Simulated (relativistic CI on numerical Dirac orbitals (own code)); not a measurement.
**Line list: Electric-dipole lines, Es35+**

Calculated at this level of theory: Dirac-Coulomb-Breit CI, separate exchange-only KLI orbitals for each configuration, model QED (radiative potential, 1s self-energy scaled to tabulated hydrogen-like ionisation energies), unscaled Slater integrals (own radial code, finite nucleus).

Configurations in the expansion (outside the closed core [Kr] 4d10): 4f¹⁴5s²5p², 4f¹⁴5s5p³, 4f¹⁴5s²5p5d, 4f¹⁴5p⁴, 4f¹⁴5s²5d², 4f¹⁴5s5p²5d, 4f¹⁴5s²5p5f, 4f¹⁴5s²5p5g, 4f¹⁴5s5p²5f, 4f¹⁴5p²5d², 4f¹⁴5s²5f², 4f¹²5s²5p⁴, 4f¹³5s²5p³, 4f¹⁴5p³5d, 4f¹⁴5s5p5d², 4f¹⁴5s5p²5g. Levels of other configurations are missing.

| λ vac (nm) | Lower | Upper | A (s⁻¹) | log gf | S velocity/length |
| --- | --- | --- | --- | --- | --- |
| 4.8096 | 4f¹⁴5s²5p5d ³F°2 [8] | 4f¹⁴5s²5d² ³F2 [76] | 1.95e+12 | 0.53 | 0.98 |
| 4.8814 | 4f¹⁴5s5p³ ³D°1 [5] | 4f¹⁴5s5p²5d ³F2 [62] | 1.76e+12 | 0.50 | 1.00 |
| 4.9113 | 4f¹⁴5s5p³ ³D°3 [13] | 4f¹⁴5s5p²5d ³F4 [135] | 1.29e+12 | 0.62 | 1.00 |
| 4.9196 | 4f¹⁴5s5p²5d ³D2 [19] | 4f¹⁴5s5p5d² ³D°2 [152] | 3.28e+12 | 0.77 | 0.91 |
| 4.9212 | 4f¹⁴5s²5p² ³P0 [1] | 4f¹⁴5s²5p5d ³D°1 [9] | 2.95e+12 | 0.51 | 1.01 |
| 4.9276 | 4f¹⁴5s²5p² ³P1 [2] | 4f¹⁴5s²5p5d ³P°1 [24] | 1.87e+12 | 0.31 | 1.01 |
| 4.9423 | 4f¹⁴5s²5p5d ³P°2 [10] | 4f¹⁴5s²5d² ³P2 [84] | 1.79e+12 | 0.51 | 0.97 |
| 4.9504 | 4f¹⁴5s5p³ ³P°2 [4] | 4f¹⁴5s5p²5d ³D2 [54] | 2.23e+12 | 0.61 | 1.00 |
| 4.9591 | 4f¹⁴5s²5p² ³P1 [2] | 4f¹⁴5s²5p5d ³D°2 [22] | 1.10e+12 | 0.31 | 1.01 |
| 4.9612 | 4f¹⁴5s5p²5d ³D3 [20] | 4f¹⁴5s5p5d² ³F°4 [173] | 2.29e+12 | 0.88 | 0.94 |
| 4.9662 | 4f¹⁴5s²5p5d ³F°3 [11] | 4f¹⁴5s²5d² ¹G4 [83] | 2.15e+12 | 0.85 | 0.99 |
| 4.9704 | 4f¹⁴5s5p³ ³P°2 [4] | 4f¹⁴5s5p²5d ³D3 [52] | 1.92e+12 | 0.70 | 1.00 |
| 4.9817 | 4f¹⁴5s5p²5d ³D3 [20] | 4f¹⁴5s5p5d² ⁵D°3 [172] | 2.35e+12 | 0.79 | 0.92 |
| 4.9856 | 4f¹⁴5s5p³ ³D°1 [5] | 4f¹⁴5s5p²5d ³D1 [58] | 2.18e+12 | 0.39 | 1.01 |
| 4.9865 | 4f¹⁴5s²5p² ¹D2 [3] | 4f¹⁴5s²5p5d ³F°3 [25] | 2.00e+12 | 0.72 | 1.00 |
| 5.0000 | 4f¹⁴5s5p²5d ³F2 [21] | 4f¹⁴5s5p5d² ³G°3 [175] | 2.14e+12 | 0.75 | 0.92 |
| 5.0209 | 4f¹⁴5s²5p² ¹D2 [3] | 4f¹⁴5s²5p5d ³D°2 [22] | 1.42e+12 | 0.43 | 1.01 |
| 5.0687 | 4f¹⁴5s²5p5d ³D°1 [9] | 4f¹⁴5s²5d² ³F2 [76] | 2.74e+12 | 0.72 | 0.97 |
| 5.9055 | 4f¹⁴5s²5p5d ³F°4 [26] | 4f¹⁴5s5p²5d ³F4 [161] | 1.33e+12 | 0.80 | 1.00 |
| 5.9359 | 4f¹⁴5s²5p5d ³F°2 [8] | 4f¹⁴5s5p²5d ³G3 [57] | 1.85e+12 | 0.84 | 0.99 |
| 6.0124 | 4f¹⁴5s²5p5d ³D°1 [9] | 4f¹⁴5s5p²5d ³F2 [62] | 1.61e+12 | 0.64 | 0.98 |
| 6.0484 | 4f¹⁴5s²5p² ¹D2 [3] | 4f¹⁴5s5p³ ¹D°2 [16] | 1.28e+12 | 0.55 | 1.00 |
| 6.1422 | 4f¹⁴5s²5p5d ³P°2 [10] | 4f¹⁴5s5p²5d ³D3 [68] | 1.10e+12 | 0.64 | 0.98 |
| 6.2050 | 4f¹⁴5s²5p² ³P2 [6] | 4f¹⁴5s5p³ ³P°2 [47] | 1.18e+12 | 0.53 | 1.01 |
| 7.7309 | 4f¹⁴5s5p³ ³D°3 [13] | 4f¹⁴5s5p²5d ³F4 [70] | 6.30e+11 | 0.71 | 0.98 |
| 7.7387 | 4f¹⁴5s²5p² ³P2 [6] | 4f¹⁴5s²5p5d ³D°3 [28] | 1.08e+12 | 0.83 | 0.98 |
| 7.9405 | 4f¹⁴5s5p³ ¹D°2 [16] | 4f¹⁴5s5p²5d ¹F3 [74] | 7.39e+11 | 0.69 | 0.98 |
| 8.0265 | 4f¹⁴5s²5p² ³P1 [2] | 4f¹⁴5s²5p5d ³P°2 [10] | 4.39e+11 | 0.33 | 0.98 |
| 8.0471 | 4f¹⁴5s5p³ ³P°2 [4] | 4f¹⁴5s5p²5d ³D3 [20] | 3.90e+11 | 0.42 | 0.98 |
| 8.1661 | 4f¹⁴5s²5p² ¹D2 [3] | 4f¹⁴5s²5p5d ³F°3 [11] | 3.72e+11 | 0.42 | 0.99 |

Terms are leading LS components. Brackets give the number of a level in order of energy, since labels repeat. The list gives strong lines, with weight on those to low levels, among the lowest 200 of 704 levels, so that lines to higher ones, which can be the strongest, are missing. Levels whose partners in the same complex of configurations lie outside the list can be far off, and so can their lines. Rates are taken at the computed energies, electric ones in the length gauge. A velocity-to-length ratio far from 1 marks an uncertain rate.

At this charge energies of transitions that change n are usually good to better than 1 %, and those within a shell (Δn = 0) to a few per cent.

**Question.** From the table, what is the radiative lifetime of 4f¹⁴5s²5d² ³F2?

**Answer.** The listed rates from this level add up to about 4.69e+12 s⁻¹, 99 % of its decay; with all channels τ = 2.11e-13 s.

LS names give the leading component of a level, which can be under half, so a name can repeat, a term be missing and a line seem to break the LS rules.

The run behind this took 1.5 s (wall time) on one thread (processor not recorded).
